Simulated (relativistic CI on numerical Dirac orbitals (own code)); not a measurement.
**Electric-dipole lines of Pa XXIII**

Method of calculation: Dirac-Coulomb-Breit CI, separate exchange-only KLI orbitals for each configuration, model QED (radiative potential, 1s self-energy scaled to tabulated hydrogen-like ionisation energies), unscaled Slater integrals (own radial code, finite nucleus).

Configurations in the expansion (outside the closed core [Kr] 4d10): 4f¹⁴5s²5p⁶5d, 4f¹⁴5s²5p⁶5f, 4f¹⁴5s²5p⁵5d², 4f¹⁴5s²5p⁶6s, 4f¹⁴5s5p⁶5d², 4f¹⁴5s²5p⁶5g, 4f¹⁴5s²5p⁵5d5f, 4f¹⁴5s²5p⁶6p, 4f¹⁴5s5p⁶5d5f, 4f¹⁴5s²5p⁵5d5g, 4f¹⁴5s²5p⁶6d, 4f¹⁴5s²5p⁵5d6s, 4f¹⁴5s²5p⁶7s, 4f¹⁴5s5p⁶5d5g, 4f¹⁴5s²5p⁶6f, 4f¹⁴5s²5p⁵5d6p, 4f¹⁴5s²5p⁶7p, 4f¹³5s²5p⁶5d², 4f¹⁴5s²5p⁶7d, 4f¹⁴5s²5p⁵5d6d, 4f¹⁴5p⁶5d³, 4f¹⁴5p⁵5d⁴, 4f¹⁴5p⁵5d³5f, 4f¹⁴5p⁶5d5f², 4f¹⁴5p⁶5f³, 4f¹⁴5p⁵5d²5f², 4f¹⁴5p⁶5f²6s, 4f¹⁴5p⁶5f²5g, 4f¹⁴5p⁵5d5f³. Double excitations out of closed p, d and f shells are left out; levels of such configurations are missing from the list, as are those of other unlisted configurations, and high levels can miss mixing partners. These lack a partner that the ground configuration has and come out too high: 4f¹⁴5s²5p⁵5d5g, 4f¹⁴5s²5p⁵5d6s, 4f¹⁴5s²5p⁵5d6p, 4f¹³5s²5p⁶5d², 4f¹⁴5s²5p⁵5d6d.

```csv
λ vac (Å),Lower,Upper,A (s⁻¹),gf,Branching (%)
72.328,4f¹⁴5s²5p⁶5d ²D3/2 [1],4f¹⁴5s²5p⁵5d² ²D°3/2 [43],2.64e+12,8.27e+00,99.6
73.252,4f¹⁴5s²5p⁶5d ²D5/2 [2],4f¹⁴5s²5p⁵5d² ²P°3/2 [51],1.54e+12,4.94e+00,99.9
73.289,4f¹⁴5s²5p⁶5d ²D5/2 [2],4f¹⁴5s²5p⁵5d² ²F°7/2 [50],1.78e+12,1.14e+01,100.0
73.871,4f¹⁴5s²5p⁶5d ²D5/2 [2],4f¹⁴5s²5p⁵5d² ²D°5/2 [47],2.02e+12,9.92e+00,100.0
78.443,4f¹⁴5s²5p⁶5d ²D3/2 [1],4f¹⁴5s²5p⁵5d² ²F°5/2 [36],9.59e+11,5.31e+00,99.9
85.339,4f¹⁴5s²5p⁵5d² ⁴D°3/2 [3],4f¹⁴5s²5p⁵5d5f ⁴F3/2 [117],7.66e+11,3.35e+00,37.1
90.437,4f¹⁴5s²5p⁵5d² ⁴G°7/2 [6],4f¹⁴5s²5p⁵5d5f ²G9/2 [96],4.63e+11,5.68e+00,66.3
90.572,4f¹⁴5s²5p⁶5d ²D3/2 [1],4f¹⁴5s²5p⁶5f ²F°5/2 [33],9.60e+11,7.08e+00,93.9
91.973,4f¹⁴5s²5p⁵5d² ⁴G°9/2 [9],4f¹⁴5s²5p⁵5d5f ⁴H11/2 [116],5.60e+11,8.53e+00,67.0
92.695,4f¹⁴5s²5p⁵5d² ²G°7/2 [14],4f¹⁴5s²5p⁵5d5f ²H9/2 [121],7.21e+11,9.29e+00,78.9
92.726,4f¹⁴5s²5p⁵5d² ²H°11/2 [13],4f¹⁴5s²5p⁵5d5f ⁴H13/2 [120],7.87e+11,1.42e+01,81.1
92.855,4f¹⁴5s²5p⁵5d² ²F°7/2 [50],4f¹⁴5s²5p⁵5d5f ²G9/2 [261],1.63e+12,2.11e+01,70.7
92.911,4f¹⁴5s²5p⁵5d² ²G°9/2 [24],4f¹⁴5s²5p⁵5d5f ²H11/2 [152],8.41e+11,1.31e+01,59.4
93.341,4f¹⁴5s²5p⁵5d² ²G°9/2 [19],4f¹⁴5s²5p⁵5d5f ⁴G11/2 [130],6.92e+11,1.08e+01,66.2
93.517,4f¹⁴5s²5p⁵5d² ⁴G°11/2 [20],4f¹⁴5s²5p⁵5d5f ²I13/2 [138],9.66e+11,1.77e+01,71.5
97.773,4f¹⁴5s²5p⁶5d ²D5/2 [2],4f¹⁴5s²5p⁶5f ²F°7/2 [34],6.31e+11,7.23e+00,100.0
100.73,4f¹⁴5s²5p⁶5f ²F°7/2 [34],4f¹⁴5s²5p⁵5d5f ²H9/2 [166],1.11e+12,1.69e+01,67.2
101.49,4f¹⁴5s²5p⁶5d ²D5/2 [2],4f¹⁴5s²5p⁵5d² ²D°5/2 [32],6.53e+11,6.05e+00,82.0
102.15,4f¹⁴5s²5p⁶5d ²D5/2 [2],4f¹⁴5s²5p⁵5d² ²P°3/2 [31],5.32e+11,3.33e+00,100.0
104.57,4f¹⁴5s²5p⁶5d ²D3/2 [1],4f¹⁴5s²5p⁵5d² ²D°3/2 [25],4.47e+11,2.93e+00,99.6
```

Terms are leading LS components. Brackets give the number of a level in order of energy, since labels repeat. The list gives strong lines, with weight on those to low levels, without lines whose two gauges differ by over a factor of 2.5, among the lowest 400 of 7212 levels, so that lines to higher ones, which can be the strongest, are missing. Levels whose partners in the same complex of configurations lie outside the list can be far off, and so can their lines. Rates are taken at the computed energies, electric ones in the length gauge.

At this charge energies of transitions that change n are usually good to better than 1 %, and those within a shell (Δn = 0) to a few per cent.

LS names give the leading component of a level, which can be under half, so a name can repeat, a term be missing and a line seem to break the LS rules.

Time and hardware: the calculation behind this took 21 s on one thread of Intel Xeon Platinum 8259CL (Skylake/Cascade Lake). The host was shared with other jobs, which can slow a run.
